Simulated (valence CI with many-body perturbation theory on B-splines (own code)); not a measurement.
**Forbidden lines of Ac XL**

Computed by relativistic CI+MBPT: four valence electrons over a frozen Dirac-Fock core [Kr] 4d10, a basis of 8 s, 8 p, 9 d, 9 f, 6 g, 3 h, 2 i functions for each j, with the one-electron correlation potential Σ1 (screened to all orders), the two-electron term Σ2, the three-electron term Σ3, Breit, model QED; selected single and double excitations, second order for the rest, scaled by the run's own slope (own B-spline code, finite nucleus).

No measured spectrum was set against this ion. As an estimate, large intervals hold to a few tenths of a per cent, small ones and those within an open d or f shell to about a per cent. Core correlation moves these levels by up to 7600 cm⁻¹, and in measured spectra 5 to 20 % of such shifts remained as error; rates that hang on mixing are uncertain with them. Only levels of the ground parity were solved; by the run's estimate the other parity begins above the list, which can be wrong where configurations are misplaced.

Lines 51 to 100 of 120 in falling wavelength, among levels below 318770 cm⁻¹, chosen from the decays that carry over 1 % of a level's rate. Wavelengths and rates use the calculated energies. Electric multipoles are in the length gauge, E1 and E2 with the static RPA response of the core. S is in atomic units (e²a₀⁴ for E2 and M2, e²a₀⁶ for E3), for M1 in squared Bohr magnetons. Weak lines are less certain than strong ones. Lines between different terms over intervals too small for the method are left out, as are lines whose strength nearly cancels. Where a level lies close to another of its J and parity, the split of strength between their lines is uncertain.

Levels are named by their leading jj configuration (3d3/2^4 stands for four electrons in 3d with j = 3/2), which in mixed levels can hold well under half, so a name can repeat and another be missing. Letters in brackets count levels of one name in rising energy.

| λ vac (nm) | Upper | Lower | Type | A (s⁻¹) | S (a.u.) |
| --- | --- | --- | --- | --- | --- |
| 126.1 | (4f5/2^2 4f7/2^2) J=4 [b] | (4f5/2^3 4f7/2) J=5 [b] | M1 | 1.76e+03 | 1.18e+00 |
| 124.5 | (4f5/2^2 4f7/2^2) J=3 [a] | (4f5/2^3 4f7/2) J=3 [b] | M1 | 4.35e+02 | 2.17e-01 |
| 122.7 | (4f5/2^2 4f7/2^2) J=4 [a] | (4f5/2^3 4f7/2) J=3 [a] | M1 | 5.22e+03 | 3.22e+00 |
| 122.6 | (4f5/2^2 4f7/2^2) J=5 [c] | (4f5/2^3 4f7/2) J=5 [b] | M1 | 4.38e+03 | 3.29e+00 |
| 121.8 | (4f5/2^2 4f7/2^2) J=2 [a] | (4f5/2^3 4f7/2) J=2 [a] | M1 | 1.43e+03 | 4.79e-01 |
| 121.7 | (4f5/2^2 4f7/2^2) J=3 [b] | (4f5/2^3 4f7/2) J=2 [b] | M1 | 1.64e+03 | 7.68e-01 |
| 121.0 | (4f5/2^2 4f7/2^2) J=1 | (4f5/2^3 4f7/2) J=2 [b] | M1 | 8.14e+03 | 1.61e+00 |
| 120.6 | (4f5/2^4) J=0 | (4f5/2^4) J=2 | E2 | 4.11e+00 | 9.36e-03 |
| 120.3 | (4f5/2^2 4f7/2^2) J=2 [b] | (4f5/2^3 4f7/2) J=3 [b] | M1 | 5.21e+02 | 1.68e-01 |
| 118.9 | (4f5/2^3 4f7/2) J=2 [b] | (4f5/2^4) J=2 | M1 | 2.45e+03 | 7.64e-01 |
| 117.7 | (4f5/2^2 4f7/2^2) J=2 [a] | (4f5/2^3 4f7/2) J=3 [a] | M1 | 4.72e+03 | 1.42e+00 |
| 117.5 | (4f5/2^2 4f7/2^2) J=3 [a] | (4f5/2^3 4f7/2) J=2 [a] | M1 | 1.42e+04 | 6.00e+00 |
| 115.6 | (4f5/2^2 4f7/2^2) J=6 [b] | (4f5/2^3 4f7/2) J=5 [b] | M1 | 4.70e+03 | 3.50e+00 |
| 113.8 | (4f5/2^2 4f7/2^2) J=2 [b] | (4f5/2^3 4f7/2) J=2 [a] | M1 | 1.24e+03 | 3.38e-01 |
| 113.7 | (4f5/2^2 4f7/2^2) J=3 [a] | (4f5/2^3 4f7/2) J=3 [a] | M1 | 6.11e+03 | 2.33e+00 |
| 113.2 | (4f5/2^2 4f7/2^2) J=3 [b] | (4f5/2^3 4f7/2) J=3 [b] | M1 | 1.42e+03 | 5.36e-01 |
| 110.2 | (4f5/2^2 4f7/2^2) J=2 [b] | (4f5/2^3 4f7/2) J=3 [a] | M1 | 9.65e+02 | 2.40e-01 |
| 107.9 | (4f5/2^3 4f7/2) J=6 [b] | (4f5/2^3 4f7/2) J=7 | M1 | 6.20e+02 | 3.76e-01 |
| 106.0 | (4f5/2^3 4f7/2) J=4 [c] | (4f5/2^3 4f7/2) J=4 [a] | M1 | 3.04e+02 | 1.21e-01 |
| 104.5 | (4f5/2^2 4f7/2^2) J=6 [a] | (4f5/2^3 4f7/2) J=5 [a] | M1 | 2.55e+04 | 1.40e+01 |
| 104.4 | (4f5/2^2 4f7/2^2) J=2 [c] | (4f5/2^3 4f7/2) J=2 [b] | M1 | 3.70e+03 | 7.81e-01 |
| 104.3 | (4f5/2^2 4f7/2^2) J=3 [b] | (4f5/2^3 4f7/2) J=3 [a] | M1 | 1.32e+03 | 3.89e-01 |
| 103.7 | (4f5/2^3 4f7/2) J=4 [a] | (4f5/2^4) J=4 | M1 | 1.27e+04 | 4.74e+00 |
| 103.4 | (4f5/2^2 4f7/2^2) J=2 [a] | (4f5/2^3 4f7/2) J=1 [a] | M1 | 8.26e+03 | 1.69e+00 |
| 103.3 | (4f5/2^3 4f7/2) J=4 [b] | (4f5/2^3 4f7/2) J=5 [a] | M1 | 3.52e+02 | 1.29e-01 |
| 100.7 | (4f5/2^2 4f7/2^2) J=4 [a] | (4f5/2^3 4f7/2) J=4 [a] | M1 | 1.80e+04 | 6.14e+00 |
| 99.91 | (4f5/2^2 4f7/2^2) J=9 | (4f5/2^3 4f7/2) J=8 | M1 | 1.07e+04 | 7.52e+00 |
| 99.01 | (4f5/2^2 4f7/2^2) J=5 [a] | (4f5/2^3 4f7/2) J=6 [a] | M1 | 1.38e+03 | 5.45e-01 |
| 98.67 | (4f5/2^2 4f7/2^2) J=4 [b] | (4f5/2^3 4f7/2) J=3 [b] | M1 | 1.86e+03 | 5.98e-01 |
| 98.10 | (4f5/2^2 4f7/2^2) J=2 [c] | (4f5/2^3 4f7/2) J=3 [b] | M1 | 4.43e+03 | 7.75e-01 |
| 97.87 | (4f5/2^2 4f7/2^2) J=2 [d] | (4f5/2^3 4f7/2) J=2 [b] | M1 | 2.96e+03 | 5.15e-01 |
| 97.59 | (4f5/2^2 4f7/2^2) J=2 [b] | (4f5/2^3 4f7/2) J=1 [a] | M1 | 7.83e+03 | 1.35e+00 |
| 96.23 | (4f5/2^3 4f7/2) J=6 [b] | (4f5/2^3 4f7/2) J=6 [a] | M1 | 7.38e+02 | 3.17e-01 |
| 96.13 | (4f5/2^2 4f7/2^2) J=5 [a] | (4f5/2^3 4f7/2) J=4 [a] | M1 | 7.93e+03 | 2.87e+00 |
| 95.18 | (4f5/2^2 4f7/2^2) J=5 [b] | (4f5/2^3 4f7/2) J=6 [a] | M1 | 1.40e+02 | 4.94e-02 |
| 94.55 | (4f5/2^2 4f7/2^2) J=3 [a] | (4f5/2^3 4f7/2) J=4 [a] | M1 | 4.19e+02 | 9.19e-02 |
| 93.75 | (4f5/2^2 4f7/2^2) J=2 [c] | (4f5/2^3 4f7/2) J=2 [a] | M1 | 5.18e+03 | 7.92e-01 |
| 92.52 | (4f5/2^2 4f7/2^2) J=1 | (4f5/2^3 4f7/2) J=1 [a] | M1 | 8.74e+03 | 7.70e-01 |
| 92.50 | (4f5/2^2 4f7/2^2) J=5 [b] | (4f5/2^3 4f7/2) J=4 [a] | M1 | 6.05e+03 | 1.95e+00 |
| 92.30 | (4f5/2^2 4f7/2^2) J=2 [d] | (4f5/2^3 4f7/2) J=3 [b] | M1 | 4.43e+03 | 6.45e-01 |
| 92.27 | (4f5/2^2 4f7/2^2) J=8 [b] | (4f5/2^3 4f7/2) J=7 | M1 | 5.49e+03 | 2.72e+00 |
| 91.80 | (4f5/2^2 4f7/2^2) J=4 [b] | (4f5/2^3 4f7/2) J=3 [a] | M1 | 5.79e+03 | 1.49e+00 |
| 91.31 | (4f5/2^2 4f7/2^2) J=2 [c] | (4f5/2^3 4f7/2) J=3 [a] | M1 | 5.43e+02 | 7.66e-02 |
| 88.45 | (4f5/2^2 4f7/2^2) J=2 [d] | (4f5/2^3 4f7/2) J=2 [a] | M1 | 6.53e+03 | 8.38e-01 |
| 87.92 | (4f5/2^2 4f7/2^2) J=3 [b] | (4f5/2^3 4f7/2) J=4 [a] | M1 | 6.45e+02 | 1.14e-01 |
| 87.53 | (4f5/2^3 4f7/2) J=3 [a] | (4f5/2^4) J=4 | M1 | 3.56e+03 | 6.19e-01 |
| 86.27 | (4f5/2^2 4f7/2^2) J=2 [d] | (4f5/2^3 4f7/2) J=3 [a] | M1 | 5.35e+03 | 6.37e-01 |
| 82.48 | (4f5/2^2 4f7/2^2) J=2 [c] | (4f5/2^3 4f7/2) J=1 [a] | M1 | 9.24e+02 | 9.61e-02 |
| 82.08 | (4f5/2^3 4f7/2) J=3 [b] | (4f5/2^4) J=4 | M1 | 1.43e+03 | 2.05e-01 |
| 81.84 | (4f5/2^2 4f7/2^2) J=0 [a] | (4f5/2^3 4f7/2) J=1 [a] | M1 | 5.17e+03 | 1.05e-01 |

Time and hardware: the calculation behind this took 3.7 min of wall time on one thread of Intel Xeon at 2.3 GHz. The host was shared, so the time is rough.
